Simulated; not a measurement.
Results of a calculation; reference values are marked as such.
Species: the polonium ion Po52+. Configuration: [Ar] 3d10 4p2 4d2 (not the ground configuration). Level of theory: scalar-relativistic Kohn-Sham, MS2 meta-GGA, spin-polarised, spherical densities, finite nucleus; open shells are filled with parallel spins first (spin-orbit coupling, left out, can overturn this in heavy ions); meta-GGA in the generalised Kohn-Sham scheme; Fermi nuclear charge, rms radius 5.5628 fm (a radial shooting solver on a logarithmic mesh with Libxc functionals).

Radial electron density D(r) = 4 pi r^2 rho(r):

r (bohr)  D(r) (e/bohr)  spin D(r)
0.001967          34.21    0.00132
0.002481          45.24    0.00289
0.003154          58.95    0.00641
0.004009          74.49     0.0140
0.005097          90.54     0.0298
0.006428          104.5     0.0605
0.008171          114.5      0.123
0.01039           117.6      0.239
0.01321           113.5      0.442
0.01665           106.4      0.750
0.02117           103.7       1.18
0.02691           113.6       1.65
0.03421           135.6       1.96
0.04315           154.3       1.94
0.05485           153.0       1.80
0.06973           131.5       2.43
0.08864           117.8       4.44
0.1118            128.1       6.01
0.1421            134.5       3.90
0.1807            102.0      0.220
0.2297            53.25       4.20
0.2896            27.78       14.0
0.3682            17.10       15.3
0.4681            6.922       6.82
0.595             1.206       1.20
0.7504          0.08085     0.0808
0.954          0.001367    0.00137

D(r) has 3 maxima, at r = 0.0101, 0.0483, 0.133 bohr, and minima at 0.0202, 0.0894 bohr, inside which lie 1.89, 11.17 electrons.

Cost: the run behind this took 0.14 s of wall time on one thread of Arm Neoverse V2. The host was shared with other jobs, which can slow a run.
